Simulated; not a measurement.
Relaxation of TiF3(OH) (start shape: trigonal monopyramidal, F at the apex). Method: PBE0-D3(BJ)/def2-TZVP, restricted.

Input:
```yaml
crystal:
  periodic: [false, false, false]
  atoms:
    - { symbol: Ti, position_ang: [0.2281, 0.395, -0.2116] }
    - { symbol: F, position_ang: [0.2281, 0.395, 1.9371] }
    - { symbol: F, position_ang: [2.3768, 0.395, -0.2116] }
    - { symbol: F, position_ang: [-0.8463, 2.2559, -0.2116] }
    - { symbol: O, position_ang: [-0.8908, -1.543, -0.2116] }
    - { symbol: H, position_ang: [-1.0958, -1.898, -1.0907] }
basis:
  gaussian: { orbitals: def2-TZVP }
hamiltonian:
  xc: pbe0
  dispersion: d3bj
magnetization:
  spin_polarized: false
relax:
  f_tol: 0.004
  max_steps: 150
  escape_saddle: false
```

Output:

```
[...]
relax step   5: F+E_penalty+E_count = -33325.96228487 eV  Δ(F+E_penalty+E_count) = -1.326e-1 eV  max|allowed force component| = 1.180e0 eV/Å  Δτ_max = 0.1208 Å  (37 SCF iters, accepted)
these checks for a lower state are left out or cut short: starts, cluster_reference, orbital_swaps, neighbouring_geometries, increment
integrals: 0.09 GiB planned
1129 factors; their error is unknown
mean field: 0.81 GiB planned
mean field -33325.92110804 eV, -1224.7050115998 hartree, gradient 1.0e-5 eV, S^2 0.000000; 0 other end points of the search recorded, 0 dependent functions left out
the calculation of the forces begins
reference -33325.92114624 eV, -1224.7050130035 hartree; 29, 29 occupied and 146, 146 virtual orbitals, 1129 factors
relax step   6: F+E_penalty+E_count = -33325.99764490 eV  Δ(F+E_penalty+E_count) = -3.536e-2 eV  max|allowed force component| = 8.316e-2 eV/Å  Δτ_max = 0.0960 Å  (39 SCF iters, accepted)
these checks for a lower state are left out or cut short: starts, cluster_reference, orbital_swaps, neighbouring_geometries, increment
integrals: 0.09 GiB planned
1129 factors; their error is unknown
mean field: 0.81 GiB planned
mean field -33325.92181265 eV, -1224.7050374938 hartree, gradient 2.7e-5 eV, S^2 0.000000; 0 other end points of the search recorded, 0 dependent functions left out
the calculation of the forces begins
reference -33325.92185087 eV, -1224.7050388984 hartree; 29, 29 occupied and 146, 146 virtual orbitals, 1129 factors
relax step   7: F+E_penalty+E_count = -33325.99837539 eV  Δ(F+E_penalty+E_count) = -7.305e-4 eV  max|allowed force component| = 1.490e-1 eV/Å  Δτ_max = 0.0141 Å  (32 SCF iters, accepted)
these checks for a lower state are left out or cut short: starts, cluster_reference, orbital_swaps, neighbouring_geometries, increment
integrals: 0.09 GiB planned
1129 factors; their error is unknown
mean field: 0.81 GiB planned
mean field evaluation 64: about -33325.9248 eV, gradient 2.1e-3 eV
mean field -33325.92483117 eV, -1224.7051484225 hartree, gradient 2.0e-5 eV, S^2 0.000000; 0 other end points of the search recorded, 0 dependent functions left out
the calculation of the forces begins
reference -33325.92486942 eV, -1224.7051498280 hartree; 29, 29 occupied and 146, 146 virtual orbitals, 1129 factors
relax step   8: F+E_penalty+E_count = -33326.00149180 eV  Δ(F+E_penalty+E_count) = -3.116e-3 eV  max|allowed force component| = 4.020e-2 eV/Å  Δτ_max = 0.0440 Å  (31 SCF iters, accepted)
these checks for a lower state are left out or cut short: starts, cluster_reference, orbital_swaps, neighbouring_geometries, increment
integrals: 0.09 GiB planned
1129 factors; their error is unknown
mean field: 0.81 GiB planned
mean field -33325.92627523 eV, -1224.7052014904 hartree, gradient 1.2e-5 eV, S^2 0.000000; 0 other end points of the search recorded, 0 dependent functions left out
the calculation of the forces begins
reference -33325.92631349 eV, -1224.7052028967 hartree; 29, 29 occupied and 146, 146 virtual orbitals, 1129 factors
relax step   9: F+E_penalty+E_count = -33326.00299974 eV  Δ(F+E_penalty+E_count) = -1.508e-3 eV  max|allowed force component| = 1.030e-1 eV/Å  Δτ_max = 0.0274 Å  (32 SCF iters, accepted)
these checks for a lower state are left out or cut short: starts, cluster_reference, orbital_swaps, neighbouring_geometries, increment
integrals: 0.09 GiB planned
1129 factors; their error is unknown
mean field: 0.81 GiB planned
mean field -33325.85554847 eV, -1224.7026023299 hartree, gradient 1.2e-5 eV, S^2 0.000000; 0 other end points of the search recorded, 0 dependent functions left out
the calculation of the forces begins
reference -33325.85558715 eV, -1224.7026037517 hartree; 29, 29 occupied and 146, 146 virtual orbitals, 1129 factors
relax step  10: F+E_penalty+E_count = -33325.93266216 eV  Δ(F+E_penalty+E_count) = +7.034e-2 eV  max|allowed force component| = 2.171e0 eV/Å  Δτ_max = 0.1948 Å  (39 SCF iters, rejected (line search))
these checks for a lower state are left out or cut short: starts, cluster_reference, orbital_swaps, neighbouring_geometries, increment
integrals: 0.09 GiB planned
1129 factors; their error is unknown
mean field: 0.81 GiB planned
mean field -33325.92819434 eV, -1224.7052720164 hartree, gradient 1.7e-5 eV, S^2 0.000000; 0 other end points of the search recorded, 0 dependent functions left out
the calculation of the forces begins
reference -33325.92823265 eV, -1224.7052734246 hartree; 29, 29 occupied and 146, 146 virtual orbitals, 1129 factors
relax step  11: F+E_penalty+E_count = -33326.00502104 eV  Δ(F+E_penalty+E_count) = -2.021e-3 eV  max|allowed force component| = 1.196e-1 eV/Å  Δτ_max = 0.0418 Å  (32 SCF iters, accepted)
these checks for a lower state are left out or cut short: starts, cluster_reference, orbital_swaps, neighbouring_geometries, increment
integrals: 0.09 GiB planned
1129 factors; their error is unknown
mean field: 0.81 GiB planned
mean field -33325.92269537 eV, -1224.7050699331 hartree, gradient 2.6e-5 eV, S^2 0.000000; 0 other end points of the search recorded, 0 dependent functions left out
the calculation of the forces begins
reference -33325.92273384 eV, -1224.7050713470 hartree; 29, 29 occupied and 146, 146 virtual orbitals, 1129 factors
relax step  12: F+E_penalty+E_count = -33325.99974751 eV  Δ(F+E_penalty+E_count) = +5.274e-3 eV  max|allowed force component| = 6.822e-1 eV/Å  Δτ_max = 0.0970 Å  (33 SCF iters, rejected (line search))
these checks for a lower state are left out or cut short: starts, cluster_reference, orbital_swaps, neighbouring_geometries, increment
integrals: 0.09 GiB planned
1129 factors; their error is unknown
mean field: 0.81 GiB planned
mean field evaluation 96: about -33325.7406 eV, gradient 3.0e0 eV
mean field -33325.92955409 eV, -1224.7053219866 hartree, gradient 2.1e-5 eV, S^2 0.000000; 0 other end points of the search recorded, 0 dependent functions left out
the calculation of the forces begins
reference -33325.92959247 eV, -1224.7053233969 hartree; 29, 29 occupied and 146, 146 virtual orbitals, 1129 factors
relax step  13: F+E_penalty+E_count = -33326.00650309 eV  Δ(F+E_penalty+E_count) = -1.482e-3 eV  max|allowed force component| = 1.724e-2 eV/Å  Δτ_max = 0.0485 Å  (32 SCF iters, accepted)
these checks for a lower state are left out or cut short: starts, cluster_reference, orbital_swaps, neighbouring_geometries, increment
integrals: 0.09 GiB planned
1129 factors; their error is unknown
mean field: 0.81 GiB planned
mean field -33325.92959791 eV, -1224.7053235967 hartree, gradient 1.2e-5 eV, S^2 0.000000; 0 other end points of the search recorded, 0 dependent functions left out
the calculation of the forces begins
reference -33325.92963629 eV, -1224.7053250073 hartree; 29, 29 occupied and 146, 146 virtual orbitals, 1129 factors
relax step  14: F+E_penalty+E_count = -33326.00658773 eV  Δ(F+E_penalty+E_count) = -8.464e-5 eV  max|allowed force component| = 6.083e-3 eV/Å  Δτ_max = 0.0135 Å  (32 SCF iters, accepted)
these checks for a lower state are left out or cut short: starts, cluster_reference, orbital_swaps, neighbouring_geometries, increment
integrals: 0.09 GiB planned
1129 factors; their error is unknown
mean field: 0.81 GiB planned
mean field -33325.92959758 eV, -1224.7053235846 hartree, gradient 8.4e-6 eV, S^2 0.000000; 0 other end points of the search recorded, 0 dependent functions left out
the calculation of the forces begins
reference -33325.92963597 eV, -1224.7053249953 hartree; 29, 29 occupied and 146, 146 virtual orbitals, 1129 factors
relax step  15: F+E_penalty+E_count = -33326.00658989 eV  Δ(F+E_penalty+E_count) = -2.157e-6 eV  max|allowed force component| = 9.773e-4 eV/Å  Δτ_max = 0.0009 Å  (24 SCF iters, accepted)
integrals: 0.09 GiB planned
1129 factors; their error is unknown
mean field: 0.81 GiB planned
mean field evaluation 128: about -33325.9296 eV, gradient 4.1e-2 eV
mean field -33325.92959758 eV, -1224.7053235846 hartree, gradient 9.8e-6 eV, S^2 0.000000; 1 other end points of the search recorded, 0 dependent functions left out
the calculation of the forces begins
reference -33325.92963597 eV, -1224.7053249953 hartree; 29, 29 occupied and 146, 146 virtual orbitals, 1129 factors
Total energy: -33326.00662828 eV, -1224.7081544106 hartree
Atom 0 at     0.186882     0.323640     0.219644 Å, force     0.000446     0.000772    -0.000475 eV/Å
Atom 1 at     0.221335     0.383300     1.967725 Å, force     0.000041     0.000071     0.000644 eV/Å
Atom 2 at     1.817454     0.319072    -0.416229 Å, force     0.000174    -0.000077     0.000047 eV/Å
Atom 3 at    -0.632369     1.733470    -0.416219 Å, force    -0.000154     0.000113     0.000047 eV/Å
Atom 4 at    -0.656604    -1.137326    -0.289065 Å, force    -0.000565    -0.000977    -0.000297 eV/Å
Atom 5 at    -0.936597    -1.622256    -1.065855 Å, force     0.000057     0.000098     0.000034 eV/Å
Dipole moment:    -0.204180    -0.353637    -0.341858 e Å
```

Vibrations at the relaxed geometry, end of the output:

```
mean field -33325.92949722 eV, -1224.7053198966 hartree, gradient 9.8e-7 eV, S^2 0.000000; 0 other end points of the search recorded, 0 dependent functions left out
the calculation of the forces begins
reference -33325.92953563 eV, -1224.7053213082 hartree; 29, 29 occupied and 146, 146 virtual orbitals, 1129 factors
Total energy: -33326.00663355 eV, -1224.7081546043 hartree
Atom 0 at     0.186882     0.323640     0.219644 Å, force     0.000519     0.000894    -0.000769 eV/Å
Atom 1 at     0.221335     0.383300     1.967725 Å, force     0.000019     0.000034     0.000689 eV/Å
Atom 2 at     1.817454     0.319072    -0.416229 Å, force     0.000158    -0.000098     0.000132 eV/Å
Atom 3 at    -0.632370     1.733470    -0.416219 Å, force    -0.000165     0.000090     0.000132 eV/Å
Atom 4 at    -0.656604    -1.137326    -0.289065 Å, force    -0.000580    -0.001003    -0.000234 eV/Å
Atom 5 at    -0.936597    -1.622256    -1.065855 Å, force     0.000048     0.000083     0.000051 eV/Å
Dipole moment:    -0.204180    -0.353637    -0.341858 e Å
Vibrations: 73.30 193.27 196.32 204.13 226.31 228.43 318.50 721.97 787.90 799.04 840.85 3939.58 cm⁻¹, zero-point energy 0.528767 eV
```

Outcome: the intended bonds are there, in a shape that is tetrahedral; minimum. Bonds are judged by distance (1.2 times the sum of covalent radii, 1.32 for bridging hydrogen, 1.5 where pieces are held stiffly; atoms across a flat four-ring of two O, N, S or halogen bridges, and doubly bridged s-block atoms, are not joined).
